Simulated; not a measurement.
Reaction (ligand exchange at the Si–O bond): `[CH3][Al]([OH])[O][SiH3]` + `[SiH3][NH][AlH][Cl]` → `[SiH3][N]([SiH3])[AlH][Cl]` + `[CH3][Al]([OH])[OH]`

Computed with an electronic-structure code on PBE0-D4/def2-TZVP structures; ΔE is electronic, products minus reactants. CCSD(T)/CBS is the MP2 limit (def2-TZVPP, def2-QZVPP) plus CCSD(T) − MP2 in def2-TZVPP, frozen cores. DFT in def2-TZVPP. One conformer a species, not always the lowest.

`[CH3][Al]([OH])[O][SiH3]`:

Cartesian coordinates in Å:
```
C -1.288 -0.830 -1.672
Al 0.313 -0.692 -0.598
O 1.643 -1.679 -0.953
O 0.419 0.390 0.692
Si 0.347 1.494 1.874
H -1.147 -1.502 -2.521
H -2.125 -1.210 -1.077
H -1.593 0.148 -2.054
H 2.458 -1.658 -0.456
H -0.157 0.872 3.129
H 1.697 2.061 2.136
H -0.567 2.607 1.500
```

`[SiH3][NH][AlH][Cl]`:

Cartesian coordinates in Å:
```
Si 0.472 0.246 -1.322
N 0.473 0.220 0.409
Al -0.714 -0.367 1.586
Cl -2.497 -1.210 0.887
H 0.582 1.636 -1.845
H 1.615 -0.528 -1.879
H -0.802 -0.354 -1.787
H 1.309 0.614 0.824
H -0.438 -0.258 3.128
```

`[SiH3][N]([SiH3])[AlH][Cl]`:

```xyz
12

Si    0.234    0.031   -1.620
N    -0.110   -0.056    0.088
Si    1.046    0.656    1.172
Al   -1.583   -0.840    0.706
Cl   -2.863   -1.643   -0.744
H     1.529    0.748   -1.780
H     0.358   -1.322   -2.218
H    -0.821    0.781   -2.348
H     2.380    0.011    1.040
H     0.553    0.466    2.563
H     1.209    2.111    0.911
H    -1.933   -0.942    2.230
```

`[CH3][Al]([OH])[OH]`:

Cartesian coordinates in Å:
```
C 0.976 1.133 0.251
Al -0.268 -0.309 -0.077
O -1.120 -0.963 1.238
O -0.471 -0.879 -1.663
H 1.794 0.804 0.899
H 1.411 1.509 -0.677
H 0.486 1.966 0.763
H -1.752 -1.676 1.192
H -1.056 -1.586 -1.926
```

CCSD(T)/CBS gives +54.4 kJ/mol.

(1) Another level gave +51.6 kJ/mol. Which?
A. BHLYP-D4/def2-TZVPP
B. PBE0-D4/def2-TZVPP
C. CAM-B3LYP/def2-TZVPP
D. PBE-QIDH/def2-TZVPP

Largest T1 diagnostic among the species: 0.012.

Answers

(1) B. PBE0-D4 51.6, BHLYP-D4 63.0, PBE-QIDH 55.7, CAM-B3LYP 68.8 kJ/mol.

In def2-TZVPP, CCSD(T) changes the Hartree–Fock value by −25.6 kJ/mol (the triples alone add −4.1 kJ/mol) and MP2 changes it by −27.7 kJ/mol. From BLYP to BHLYP (50 % exact exchange), in def2-TZVPP and without D4, ΔE moves by +4.0 kJ/mol. Leaving LDA and LC-ωPBE aside and taking each functional with its dispersion term where it has one, the values, not all of them listed here, spread over 18.9 kJ/mol, from revPBE-D4 to B2PLYP. LDA lies −7.0 kJ/mol from PBE without D4.

CCSD(T)/CBS has its own doubt, a few kJ/mol and more with outer-core shells, so smaller differences from it don't rank the levels.

Wall-clock times of runs on species here (9 to 12 atoms): revPBE-D4/def2-TZVPP single point (4 runs), 1.1 to 7 s each on 2 to 4 threads, plus one NVIDIA H100 GPU for one of the runs; PBE0-D4/def2-TZVPP single point (4 runs), 1.5 to 9.5 s each on 2 to 4 threads, plus one NVIDIA H100 GPU for one of the runs; MP2/def2-QZVPP single point (4 runs), 9 to 30 s each on 2 to 4 threads, plus one NVIDIA H100 GPU for one of the runs; PBE0-D4/def2-TZVP vibrational analysis (4 runs), 60 s to 3.2 min each on 2 to 4 threads, plus one NVIDIA H100 GPU for one of the runs. They ran on various AMD EPYC, Arm Neoverse and Intel Xeon processors. The hosts and some GPUs were shared, and the program was a development build.
